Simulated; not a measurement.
Reaction (formal hydrolysis of a C–S bond): `C=C(C)S[SiH3]` + H₂O → `C=C(C)O` + `[SiH3]S`

Computed with an electronic-structure code on PBE0-D4/def2-TZVP structures; ΔE is electronic, products minus reactants. CCSD(T)/CBS is the MP2 limit (def2-TZVPP, def2-QZVPP) plus CCSD(T) − MP2 in def2-TZVPP, frozen cores. This one scheme is used for every species. DFT in def2-TZVPP. Each species was taken in one conformer, which may not be the lowest.

Task: Is it downhill or uphill in electronic energy at CCSD(T)/CBS, and by how much? (Estimate.)

Result: The calculation gave: Uphill: ΔE = +0.16 eV.

Task: What do these levels give: PBE0-D4, ωB97M-V, PBE0, HF/def2-TZVPP, HF/def2-QZVPP, CCSD/CBS(def2)? (Estimate.)

Result: Computed: PBE0-D4 0.05, ωB97M-V 0.02, PBE0 -0.04, HF/def2-TZVPP -0.17, HF/def2-QZVPP -0.17, CCSD/CBS(def2) 0.11 eV.

Largest T1 diagnostic among the species: 0.012.

In def2-TZVPP, CCSD(T) changes the Hartree–Fock value by +0.26 eV (the triples alone add +0.05 eV) and MP2 changes it by +0.37 eV. The D4 term adds +0.15 eV with B3LYP and +0.09 eV with PBE0; it sums over pairs of atoms, weighted by their polarisabilities, and B3LYP, whose exchange is more repulsive, gets the larger term.

B3LYP here is the variant with VWN-RPA as its local correlation; programs differ in this.

Wall-clock times of runs on species here (3 to 10 atoms): CCSD(T)/def2-QZVPP single point, 1.4 s on 2 threads; PBE0-D4/def2-TZVP vibrational analysis (3 runs), 0.8 to 61 s each on 2 to 4 threads. The processor was Arm Neoverse V1 (where recorded). Some hosts were shared with other jobs. The program was a development build.
